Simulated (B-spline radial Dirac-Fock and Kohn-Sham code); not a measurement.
Electron momentum distribution of At⁶⁹⁺: Compton profiles

System: the At⁶⁹⁺ ion, [Ne] 3s2 3p4.

The run's input, task.json:

```json
{"items": [{
  "Z": 85,
  "q": 69,
  "cfg": [[1, 0, 2], [2, 0, 2], [2, 1, 6], [3, 0, 2], [3, 1, 4]],
  "A": 210,
  "rrms": 5.5391,
  "do": ["scatter"],
  "s": [0.0, 0.05, 0.1, 0.15, 0.2, 0.25, 0.3, 0.35, 0.4, 0.45, 0.5, 0.6, 0.7, 0.8, 0.9, 1.0, 1.1, 1.2, 1.4, 1.6, 1.8, 2.0, 2.5, 3.0, 3.5, 4.0, 5.0, 6.0],
  "pz": [0, 0.1, 0.2, 0.3, 0.4, 0.5, 0.6, 0.8, 1.0, 1.2, 1.4, 1.6, 1.8, 2.0, 2.5, 3.0, 4.0, 5.0, 7.0, 10.0, 15.0, 20.0, 30.0, 40.0, 60.0, 100.0],
  "hv_scatter": [1000, 2000, 8047.8, 10000, 17479.3, 50000, 500000, 1000000]
}]}
```

Command: `python xray_run.py task.json out`

Model: the impulse approximation on Dirac-Fock densities. Program: an atomic code on a B-spline grid. pz is in atomic units of momentum; subshell profiles are per electron, for a selection of subshells; open shells are spread over both j values by their weights.

| pz | J total | J 2s1/2 | J 3s1/2 | J 3p1/2 | J 3p3/2 |
| --- | --- | --- | --- | --- | --- |
| 4 | 0.3987 | 0.0278 | 0.0446 | 0.0342 | 0.0366 |
| 5 | 0.3806 | 0.0269 | 0.0382 | 0.0336 | 0.0357 |
| 7 | 0.3376 | 0.0247 | 0.0256 | 0.0310 | 0.0322 |
| 10 | 0.2678 | 0.0206 | 0.0120 | 0.0240 | 0.0235 |
| 15 | 0.1766 | 0.0135 | 0.00549 | 0.0108 | 0.00904 |
| 20 | 0.1256 | 0.00767 | 0.00522 | 0.00365 | 0.00298 |
| 30 | 0.07165 | 0.00196 | 0.00205 | 0.00157 | 0.00197 |
| 40 | 0.04065 | 0.000809 | 0.000421 | 0.00133 | 0.00134 |
| 60 | 0.01498 | 0.000702 | 0.000181 | 0.000449 | 0.000309 |
| 100 | 0.003524 | 0.000279 | 8.05e-05 | 4.79e-05 | 1.92e-05 |

Task: What is the peak value J(0), and which subshell contributes most to it?

Result: J(0) = 0.4335. The 3s1/2 subshell gives the largest part, 27 %.

Mean momentum ⟨p⟩ by subshell (a.u.): 1s1/2 96.3, 2s1/2 34.8, 2p1/2 45.3, 2p3/2 38.2, 3s1/2 19.1, 3p1/2 22.5, 3p3/2 20.5.

Values without a named source are computed, but for edge energies of neutral atoms, which are taken from tables.
